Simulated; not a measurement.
Task: All-electron atom: Rf2+ in [Hg] 5f14 6p4 7s2 6f2 (not the ground configuration). Calculated with a radial shooting solver on a logarithmic mesh with Libxc functionals: scalar-relativistic Kohn-Sham, PBE, spin-unpolarised, spherical densities, finite nucleus; Fermi nuclear charge, rms radius 5.95 fm (estimated from 0.836 A^(1/3) + 0.57 fm). Some entries of the table are withheld. Estimate them.

| orbital | occ. | eigenvalue (eV) | <1/r> (bohr^-1) | r(max) (bohr) |
|---|---|---|---|---|
| 1s | 2 | -157682.1 | 156.3 | 0.006353 |
| 2s | 2 | -31015.33 | 36.93 | (1) |
| 2p | 6 | -24448.26 | 28.35 | 0.03521 |
| 3s | 2 | -8153.725 | 13.40 | 0.1129 |
| 3p | 6 | -6378.935 | 11.05 | 0.1190 |
| 3d | 10 | -5124.987 | 10.07 | 0.09804 |
| 4s | 2 | -2247.754 | 5.874 | 0.2503 |
| 4p | 6 | -1671.256 | 4.963 | 0.2739 |
| 4d | 10 | -1193.258 | 4.467 | 0.2764 |
| 4f | 14 | -722.5369 | 4.123 | 0.2350 |
| 5s | 2 | -559.1146 | (2) | (3) |
| 5p | 6 | -372.0345 | 2.301 | 0.5696 |
| 5d | 10 | -205.1168 | (4) | 0.6319 |
| 6s | 2 | -111.7909 | 1.189 | 1.042 |
| 6p | 4 | -65.9300 | 0.9307 | 1.259 |
| 5f | 14 | -52.5496 | 1.432 | 0.7402 |
| 6d | 0 | -28.2873 | 0.6472 | 1.673 |
| 7s | 2 | -27.3439 | 0.4959 | 2.360 |
| 7p | 0 | -17.5421 | 0.3827 | 3.019 |
| 6f | 2 | -7.7193 | 0.2859 | 3.608 |

Result: 
(1) 2s r(max) (bohr): 0.03947
(2) 5s <1/r> (bohr^-1): 2.743
(3) 5s r(max) (bohr): 0.5051
(4) 5d <1/r> (bohr^-1): 1.942

Run time: the run behind this took 0.27 s of wall time on one thread (processor not recorded).
